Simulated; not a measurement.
The numbers below are computed, except where a source is named.
Question: Spin polarisation of the 4f2 shell in the cerium ion Ce2+. Start: [Xe] 4f(up 1, down 1); electrons of 4f are moved from spin down to spin up, other shells keep equal spins. Level of theory: scalar-relativistic Kohn-Sham, PBE, spin-polarised, spherical densities, finite nucleus; Fermi nuclear charge, rms radius of each element as measured or else 0.836 A^(1/3) + 0.57 fm (a radial shooting solver on a logarithmic mesh with Libxc functionals). Estimate the energy gained and the exchange splitting at a moment of 2 Bohr magnetons.

Answer: At moment 2 the spin-polarisation energy is -0.594 eV and the 4f exchange splitting 1.186 eV, that is 0.593 eV per Bohr magneton; E = -I m^2/4 would give I = 0.594 eV.

Timing: of two timed runs behind this, the shorter took 0.22 s of wall time and the longer 0.23 s, on one thread (processor not recorded).
